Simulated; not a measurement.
Basis sets compared for GeH2Me(NMe2) (C₃H₁₁GeN). Total charge 0; singlet. Geometry PBE0-D4/def2-SVP. The program on 4 threads of Arm Neoverse V1 on a shared host; times are rough, and most runs start from earlier orbitals.

```
atom   x (Å)   y (Å)   z (Å)
  C1   2.132  -0.241  -0.795
  C2  -1.032   1.407   0.576
  C3  -1.078  -0.935   1.156
 Ge4   0.236  -0.320  -1.279
  N5  -0.898   0.049   0.123
  H6  -0.122  -1.742  -1.757
  H7  -0.070   0.730  -2.366
  H8   2.762  -0.470  -1.668
  H9   2.358  -0.971  -0.003
 H10   2.394   0.763  -0.431
 H11  -2.025   1.567   1.040
 H12  -0.953   2.110  -0.269
 H13  -0.274   1.707   1.333
 H14  -1.033  -1.953   0.737
 H15  -0.324  -0.876   1.972
 H16  -2.071  -0.824   1.632
```

Another isomer (singlet) lies 0.60 eV lower at PBE0-D4/def2-TZVP; other spin states weren't run for this one.

Binding counts from free atoms (C triplet, Ge triplet, N quartet, H doublet) in the same basis, without a counterpoise term.

```csv
level,functions,energy (Eh),HOMO (eV),LUMO (eV),binding per atom (eV),wall time
HF/STO-3G,49,-2224.1491,-6.88,12.18,3.51,0.2 s
PBE-D4/def2-SVP,143,-2251.7422,-4.52,0.46,3.73,1.6 s
PBE0-D4/def2-SVP,143,-2251.8324,-5.86,1.30,3.70,2.2 s
```

(1) Estimate the rows for HF/def2-TZVP, PBE-D4/def2-TZVP (with forces), PBE0-D4/def2-TZVP.

## Answers

(1) 
| level | functions | energy (Eh) | HOMO (eV) | LUMO (eV) | binding per atom (eV) | wall time |
| --- | --- | --- | --- | --- | --- | --- |
| HF/def2-TZVP | 238 | -2249.8798 | -9.21 | 3.39 | 2.69 | 2.4 s |
| PBE-D4/def2-TZVP (with forces) | 238 | -2252.1999 | -4.67 | 0.04 | 3.71 | 3.1 s |
| PBE0-D4/def2-TZVP | 238 | -2252.2838 | -5.97 | 0.83 | 3.67 | 4.4 s |
